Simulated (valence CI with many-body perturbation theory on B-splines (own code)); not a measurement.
## Ts⁴⁶⁺ in three bases

Computed by valence CI with perturbative core correlation (CI+MBPT): three valence electrons over a frozen Dirac-Fock core [Xe] 4f14, radial functions for each j: 7 s, 7 p, 8 d, 6 f, 4 g, 1 h, with the one-electron correlation potential Σ1, the two-electron term Σ2, the three-electron term Σ3, Breit, model QED; selected CI, second order for the rest, scaled by the run's own slope (own B-spline code, finite nucleus).

The last digits are not significant, and no measured levels were compared; by estimate large intervals hold to a few tenths of a per cent, small ones and those within an open d or f shell to about a per cent. The list stops below the first excitations out of the core. Only levels of the ground parity were solved; by the run's estimate the other parity begins above the list, which can be wrong where configurations are misplaced. The start configuration was taken from a lighter ion of the sequence.

The reference run has the lowest level (5d3/2^3) J=3/2 and an ionisation energy of 1863.47 eV. Its largest variational space holds 4682 state functions.

Levels are named by their leading jj configuration (3d3/2^4 stands for four electrons in 3d with j = 3/2), which in mixed levels can hold well under half, so a name can repeat and another be missing. Letters in brackets count levels of one name in rising energy.

Changed runs:
A. basis 6 s, 6 p, 5 d, 5 f, 1 g
B. basis 5 s, 5 p, 4 d, 4 f

Excitation energies of the reference run in cm⁻¹, and shifts in cm⁻¹:

```csv
Level,Reference,A,B
(5d3/2^2 5d5/2) J=5/2 [a],404900,-200,-658
(5d3/2^2 5d5/2) J=3/2,419229,-177,-259
(5d3/2^2 5d5/2) J=1/2,435326,-112,+134
(5d3/2^2 5d5/2) J=9/2,435353,-25,+366
(5d3/2^2 5d5/2) J=7/2,436430,-51,+222
(5d3/2^2 5d5/2) J=5/2 [b],503426,+96,+1074
(5d3/2 5d5/2^2) J=7/2 [a],834678,-225,-597
(5d3/2 5d5/2^2) J=9/2,850942,-160,-158
(5d3/2 5d5/2^2) J=3/2 [a],861156,-133,-175
(5d3/2 5d5/2^2) J=1/2,869733,-100,+280
(5d3/2 5d5/2^2) J=5/2 [a],870073,-164,-29
(5d3/2 5d5/2^2) J=11/2,877757,-38,+671
Ionisation energy (eV),1863.47,-0.05,-0.15
```

Timing: 3 timed runs behind this needed 72 to 89 s of wall time each, on one thread of Arm Neoverse N1. The hosts were shared with other jobs.
